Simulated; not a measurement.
Spin states of LiCl, started from a rough parent molecule geometry. Each multiplicity (1, 3) was relaxed separately, from its own r2SCANh/def2-TZVP geometry; that of the singlet:

```xyz
2

Li    -0.6237    -0.5506    -0.5751
Cl     0.6237     0.5506     0.5751
```

Charge 0. Energies are electronic, without zero-point terms. Runs at multiplicity 5 are not shown (unconverged, doubtful or too high), so this orders the listed states alone. The multiplicity alone is fixed; the spatial state is the one that the search reached.

Results with frozen-core CCSD(T)/def2-TZVP (restricted for the singlet, unrestricted otherwise):

```csv
state,ΔE (kcal/mol),<S²> of the reference,point group,bonding,Hessian
singlet,0.0,0.00,C∞v,same bonds,minimum
triplet,104.9,2.01,C∞v,"separated Li + Cl (closest contact Li···Cl 5.3 Å), [Cl].[Li]",shallow minimum of a very loose contact (lowest mode 15 cm⁻¹)
```

- singlet: Bond lengths (Å): Li1–Cl2 2.027.
- triplet: Shortest distance (Å): Li1···Cl2 5.34.

Frozen core orbitals: 5, fewer than the noble-gas cores hold.
triplet: Which piece holds the spin is not read from the run.
triplet: Distances between the pieces and their soft modes are only loosely converged.
